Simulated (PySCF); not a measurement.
Isomers of C5H9NO2. The calculation used PySCF, TDDFT wB97X-D/def2-SVPD, vertical, gas phase, core orbitals frozen in the response. Geometries: PBE0-D3(BJ)/def2-SVP; one conformer of each isolated species. Triplets are in the Tamm–Dancoff approximation.

A. `O=[N+]([O-])C1CCCC1`
B. `COC[C@@H](C#N)OC`
C. `O=CN1CCOCC1`

Lowest singlet levels (six at most, fewer where fewer were computed) with oscillator strengths:

1. 7.40 eV (f 0.004); 7.49 eV (f 0.014); 7.55 eV (f 0.002); 7.94 eV (f 0.012); 7.99 eV (f 0.012); 8.03 eV (f 0.006)
2. 4.35 eV (f 0.000); 4.67 eV (f 0.000); 7.09 eV (f 0.158); 7.59 eV (f 0.007); 7.74 eV (f 0.019); 7.83 eV (f 0.061)
3. 5.79 eV (f 0.001); 6.80 eV (f 0.227); 7.22 eV (f 0.022); 7.66 eV (f 0.056); 7.83 eV (f 0.009); 7.91 eV (f 0.074); T1 5.12 eV

Question: Which spectrum belongs to which structure?

Answer: 1 = B, 2 = A, 3 = C.
- A: S1 at 4.35 eV, HOMO→LUMO (95%); Löwdin shares by element: HOMO oxygen 79% (atoms not listed hold the other 21%); LUMO oxygen 55%, nitrogen 38%; HOMO -10.51 and LUMO 0.04 eV.
- B: S1 at 7.40 eV, HOMO→LUMO+1 (32%), HOMO-1→LUMO (17%), HOMO-2→LUMO (15%); Löwdin shares by element: HOMO oxygen 56% or more, carbon 19% or more, hydrogen 5% or more (atoms not listed hold the other 20%); LUMO carbon 43% or more, nitrogen 18% (atoms not listed hold the other 38%); HOMO -9.94 and LUMO 1.98 eV.
- C: S1 at 5.79 eV, HOMO-1→LUMO (59%), HOMO-1→LUMO+1 (28%); Löwdin shares by element: HOMO nitrogen 31%, oxygen 30%, carbon 7% or more (atoms not listed hold the other 32%); LUMO carbon 32% or more, oxygen 15% or more, nitrogen 8% (atoms not listed hold the other 46%); HOMO -8.92 and LUMO 2.02 eV.

Time and hardware: 3 timed runs behind this (TDDFT wB97X-D/def2-SVPD; inputs of 17 atoms) took 48 s to 2.8 min of wall time each, on one thread of AMD EPYC 7B13 or Arm Neoverse V1 (where recorded). Some hosts were shared, so the times are rough.
